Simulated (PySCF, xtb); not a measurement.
In(Cl)2(OH)(OH2) (Cl₂H₃InO₂), SMILES O.[OH][In]([Cl])[Cl] (of its parts, which are bonded in the computed structure), neutral, multiplicity 1. One conformer was computed; it need not be the lowest.

Harmonic wavenumbers (cm⁻¹) from GFN2-xTB run with xtb at its own minimum, in rising order: 36, 76, 79, 104, 137, 151, 206, 236, 279, 324, 392, 414, 509, 699, 1453, 3472, 3519, 3668.

Problem. What does PBE-D3(BJ)/def2-SVP (PySCF 2.14.0) give at its own minimum? (Estimate from the structure and the level; the computed values follow.)

Solution. 73, 84, 88, 108, 224, 280, 291, 336, 376, 447, 549, 578, 775, 968, 1564, 3126, 3700, 3717. Paired by order, the mean absolute difference is 124 cm⁻¹ and the zero-point energies are 22.5 and 24.7 kcal/mol.
